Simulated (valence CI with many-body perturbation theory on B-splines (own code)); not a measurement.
**E1 line list for Rf89+**

Calculated by valence CI with perturbative core correlation (CI+MBPT): five valence electrons over a frozen Dirac-Fock core [Ne], a basis of 11 s, 11 p, 10 d, 8 f, 5 g, 2 h functions for each j, with the one-electron correlation potential Σ1, the two-electron term Σ2, the three-electron term Σ3, Breit, model QED; selected CI, second order for the rest, scaled by the run's own slope (own B-spline code, finite nucleus).

The last digits are not significant, and no measured levels were compared; by estimate large intervals hold to a few tenths of a per cent, small ones and those within an open d or f shell to about a per cent. Among the levels kept, up to 3600 cm⁻¹ of a level comes from second order outside the variational space, and about a tenth of that is noise between levels of different J, which matters for small intervals.

Lines 201 to 250 of 574 in falling wavelength, among levels below 42273 × 10³ cm⁻¹, chosen from the strongest by gf and those to the six lowest levels. Wavelengths and rates use the calculated energies. Electric multipoles are in the length gauge, E1 and E2 with the static RPA response of the core. Weak lines are less certain than strong ones. Lines between different terms over intervals too small for the method are left out, as are lines whose strength nearly cancels. The highest levels of a list are the least certain.

Levels are named by their leading jj configuration (3d3/2^4 stands for four electrons in 3d with j = 3/2), which in mixed levels can hold well under half, so a name can repeat and another be missing. Letters in brackets count levels of one name in rising energy.

| λ vac (nm) | Upper | Lower | A (s⁻¹) | S (a.u.) with core polarisation | S without |
| --- | --- | --- | --- | --- | --- |
| 0.5535 | (3s 3p1/2 3p3/2^2 3d3/2) J=1/2 [a] | (3s^2 3p1/2 3p3/2 3d3/2) J=1/2 [a] | 9.24e+12 | 1.55e-03 | 1.56e-03 |
| 0.5535 | (3s 3p1/2 3p3/2^2 3d3/2) J=7/2 [b] | (3s^2 3p1/2 3p3/2 3d3/2) J=5/2 [b] | 2.39e+12 | 1.60e-03 | 1.61e-03 |
| 0.5535 | (3s 3p1/2 3p3/2^2 3d5/2) J=7/2 [a] | (3s^2 3p1/2 3p3/2 3d5/2) J=7/2 [a] | 9.01e+12 | 6.03e-03 | 6.09e-03 |
| 0.5535 | (3s 3p1/2 3p3/2^2 3d3/2) J=3/2 [a] | (3s^2 3p1/2 3p3/2 3d3/2) J=3/2 [a] | 6.13e+12 | 2.05e-03 | 2.07e-03 |
| 0.5525 | (3s 3p1/2 3p3/2^2 3d3/2) J=3/2 [e] | (3s^2 3p1/2 3p3/2 3d3/2) J=1/2 [c] | 8.47e+12 | 2.82e-03 | 2.85e-03 |
| 0.5522 | (3p1/2^2 3p3/2^2 3d3/2) J=7/2 | (3s 3p1/2^2 3p3/2 3d3/2) J=5/2 [b] | 4.71e+12 | 3.13e-03 | 3.17e-03 |
| 0.5520 | (3s 3p1/2 3p3/2^2 3d3/2) J=5/2 [a] | (3s^2 3p1/2 3p3/2 3d3/2) J=5/2 [a] | 3.69e+12 | 1.84e-03 | 1.86e-03 |
| 0.5513 | (3s 3p1/2 3p3/2^2 3d5/2) J=7/2 [b] | (3s^2 3p1/2 3p3/2 3d5/2) J=7/2 [b] | 1.85e+12 | 1.22e-03 | 1.24e-03 |
| 0.5510 | (3s 3p1/2 3p3/2^3) J=3/2 [a] | (3s^2 3p1/2 3p3/2^2) J=5/2 | 5.59e+11 | 1.85e-04 | 1.87e-04 |
| 0.5504 | (3s 3p1/2 3p3/2^2 3d5/2) J=1/2 [a] | (3s^2 3p1/2 3p3/2 3d5/2) J=3/2 [a] | 1.28e+13 | 2.10e-03 | 2.12e-03 |
| 0.5503 | (3s 3p1/2 3p3/2^2 3d5/2) J=11/2 | (3s^2 3p1/2 3p3/2 3d5/2) J=9/2 | 1.02e+13 | 1.00e-02 | 1.01e-02 |
| 0.5502 | (3s 3p1/2^2 3p3/2 3d3/2) J=5/2 [a] | (3s^2 3p1/2^2 3d3/2) J=3/2 | 2.19e+11 | 1.08e-04 | 1.09e-04 |
| 0.5497 | (3s 3p1/2 3p3/2^2 3d5/2) J=9/2 [b] | (3s^2 3p1/2 3p3/2 3d5/2) J=9/2 | 7.35e+12 | 6.03e-03 | 6.09e-03 |
| 0.5497 | (3s 3p1/2 3p3/2^2 3d5/2) J=7/2 [b] | (3s^2 3p1/2 3p3/2 3d5/2) J=5/2 [b] | 5.34e+12 | 3.50e-03 | 3.53e-03 |
| 0.5496 | (3s 3p1/2^2 3p3/2 3d3/2) J=3/2 [a] | (3s^2 3p1/2^2 3d3/2) J=3/2 | 1.45e+12 | 4.74e-04 | 4.79e-04 |
| 0.5493 | (3s 3p1/2 3p3/2^2 3d3/2) J=5/2 [a] | (3s^2 3p1/2 3p3/2 3d3/2) J=3/2 [a] | 6.92e+12 | 3.40e-03 | 3.43e-03 |
| 0.5492 | (3s 3p1/2^2 3p3/2 3d5/2) J=5/2 | (3s^2 3p1/2^2 3d5/2) J=5/2 | 5.22e+12 | 2.56e-03 | 2.59e-03 |
| 0.5490 | (3s 3p1/2^2 3p3/2^2) J=5/2 | (3s^2 3p1/2^2 3p3/2) J=3/2 | 7.27e+12 | 3.56e-03 | 3.60e-03 |
| 0.5488 | (3s 3p1/2 3p3/2^2 3d5/2) J=9/2 [c] | (3s^2 3p1/2 3p3/2 3d5/2) J=7/2 [b] | 1.09e+13 | 8.92e-03 | 9.01e-03 |
| 0.5483 | (3s 3p1/2^2 3p3/2 3d3/2) J=1/2 [a] | (3s^2 3p1/2^2 3d3/2) J=3/2 | 2.30e+11 | 3.75e-05 | 3.79e-05 |
| 0.5481 | (3s 3p1/2 3p3/2^2 3d3/2) J=5/2 [e] | (3s^2 3p1/2 3p3/2 3d3/2) J=3/2 [c] | 8.11e+12 | 3.96e-03 | 4.00e-03 |
| 0.5477 | (3s 3p1/2 3p3/2^2 3d3/2) J=7/2 [a] | (3s^2 3p1/2 3p3/2 3d3/2) J=5/2 [a] | 1.75e+13 | 1.14e-02 | 1.15e-02 |
| 0.5473 | (3s 3p1/2 3p3/2^2 3d3/2) J=7/2 [c] | (3s^2 3p1/2 3p3/2 3d3/2) J=5/2 [b] | 2.41e+13 | 1.56e-02 | 1.58e-02 |
| 0.5472 | (3s 3p1/2 3p3/2^3) J=3/2 [a] | (3s^2 3p1/2 3p3/2^2) J=3/2 | 2.11e+13 | 6.83e-03 | 6.90e-03 |
| 0.5471 | (3s 3p1/2 3p3/2 3d3/2^2) J=3/2 [g] | (3s^2 3p1/2 3d3/2^2) J=3/2 | 1.05e+13 | 3.39e-03 | 3.43e-03 |
| 0.5471 | (3s 3p1/2 3p3/2^2 3d5/2) J=3/2 [b] | (3s^2 3p1/2 3p3/2 3d5/2) J=5/2 [b] | 5.81e+12 | 1.88e-03 | 1.90e-03 |
| 0.5468 | (3s 3p1/2 3p3/2^2 3d3/2) J=9/2 | (3s^2 3p1/2 3p3/2 3d3/2) J=7/2 | 1.91e+13 | 1.54e-02 | 1.56e-02 |
| 0.5467 | (3s 3p1/2^2 3p3/2 3d5/2) J=7/2 [a] | (3s^2 3p1/2^2 3d5/2) J=5/2 | 8.15e+11 | 5.26e-04 | 5.31e-04 |
| 0.5466 | (3s 3p1/2 3p3/2^2 3d5/2) J=5/2 [d] | (3s^2 3p1/2 3p3/2 3d5/2) J=3/2 [b] | 3.59e+12 | 1.74e-03 | 1.75e-03 |
| 0.5465 | (3s 3p1/2 3p3/2^2 3d5/2) J=7/2 [c] | (3s^2 3p1/2 3p3/2 3d5/2) J=5/2 [b] | 9.95e+12 | 6.42e-03 | 6.48e-03 |
| 0.5464 | (3s 3p1/2 3p3/2^2 3d3/2) J=3/2 [f] | (3s^2 3p1/2 3p3/2 3d3/2) J=3/2 [c] | 3.71e+12 | 1.19e-03 | 1.21e-03 |
| 0.5458 | (3s 3p1/2 3p3/2^2 3d5/2) J=3/2 [c] | (3s^2 3p1/2 3p3/2 3d5/2) J=1/2 | 1.14e+13 | 3.67e-03 | 3.71e-03 |
| 0.5456 | (3s 3p1/2 3p3/2^2 3d5/2) J=5/2 [a] | (3s^2 3p1/2 3p3/2 3d5/2) J=3/2 [a] | 9.84e+12 | 4.74e-03 | 4.78e-03 |
| 0.5454 | (3p1/2^2 3p3/2^2 3d3/2) J=1/2 | (3s 3p1/2^2 3p3/2 3d3/2) J=1/2 [b] | 2.00e+13 | 3.20e-03 | 3.23e-03 |
| 0.5454 | (3s 3p1/2 3p3/2^2 3d5/2) J=5/2 [c] | (3s^2 3p1/2 3p3/2 3d5/2) J=5/2 [b] | 1.10e+13 | 5.29e-03 | 5.34e-03 |
| 0.5450 | (3s 3p1/2 3p3/2^2 3d3/2) J=1/2 [c] | (3s^2 3p1/2 3p3/2 3d3/2) J=3/2 [c] | 1.14e+13 | 1.82e-03 | 1.84e-03 |
| 0.5449 | (3s 3p1/2^2 3p3/2 3d5/2) J=3/2 [a] | (3s^2 3p1/2^2 3d5/2) J=5/2 | 3.69e+12 | 1.18e-03 | 1.19e-03 |
| 0.5448 | (3s 3p1/2 3p3/2 3d3/2^2) J=3/2 [g] | (3s^2 3p1/2 3d3/2^2) J=1/2 | 7.11e+12 | 2.27e-03 | 2.29e-03 |
| 0.5445 | (3s^2 3p3/2 3d3/2^2) J=3/2 [a] | (3s^2 3p1/2 3p3/2 3d3/2) J=3/2 [c] | 1.17e+13 | 3.74e-03 | 3.77e-03 |
| 0.5444 | (3s 3p1/2 3p3/2^2 3d3/2) J=3/2 [b] | (3s^2 3p1/2 3p3/2 3d3/2) J=3/2 [b] | 7.26e+12 | 2.31e-03 | 2.34e-03 |
| 0.5444 | (3s 3p1/2 3p3/2^2 3d5/2) J=3/2 [a] | (3s^2 3p1/2 3p3/2 3d5/2) J=5/2 [a] | 1.69e+13 | 5.38e-03 | 5.43e-03 |
| 0.5442 | (3s 3p1/2 3p3/2^2 3d5/2) J=7/2 [b] | (3s^2 3p1/2 3p3/2 3d5/2) J=5/2 [a] | 8.42e+12 | 5.36e-03 | 5.41e-03 |
| 0.5440 | (3s 3p1/2 3p3/2^2 3d5/2) J=5/2 [b] | (3s^2 3p1/2 3p3/2 3d5/2) J=5/2 [a] | 3.97e+12 | 1.89e-03 | 1.91e-03 |
| 0.5439 | (3s 3p1/2 3p3/2^2 3d3/2) J=3/2 [b] | (3s^2 3p1/2 3p3/2 3d3/2) J=1/2 [b] | 8.26e+12 | 2.62e-03 | 2.65e-03 |
| 0.5438 | (3s 3p1/2 3p3/2^2 3d5/2) J=5/2 [e] | (3s^2 3p1/2 3p3/2 3d5/2) J=3/2 [b] | 1.30e+13 | 6.21e-03 | 6.27e-03 |
| 0.5436 | (3s 3p1/2 3p3/2^2 3d5/2) J=1/2 [c] | (3s^2 3p1/2 3p3/2 3d5/2) J=1/2 | 9.87e+12 | 1.56e-03 | 1.58e-03 |
| 0.5434 | (3s 3p1/2 3p3/2^3) J=1/2 | (3s^2 3p1/2 3p3/2^2) J=1/2 | 2.28e+13 | 3.61e-03 | 3.65e-03 |
| 0.5432 | (3s 3p1/2 3p3/2^2 3d5/2) J=5/2 [d] | (3s^2 3p1/2 3p3/2 3d5/2) J=7/2 [b] | 8.03e+12 | 3.81e-03 | 3.85e-03 |
| 0.5431 | (3s 3p1/2 3p3/2^2 3d3/2) J=1/2 [c] | (3s^2 3p1/2 3p3/2 3d3/2) J=1/2 [c] | 3.00e+13 | 4.75e-03 | 4.80e-03 |
| 0.5431 | (3s 3p1/2 3p3/2^3) J=5/2 | (3s^2 3p1/2 3p3/2^2) J=5/2 | 2.46e+13 | 1.16e-02 | 1.18e-02 |

A run of the calculation behind this took 2.4 min (wall time) on one thread of Arm Neoverse V2. The host was shared with other jobs.
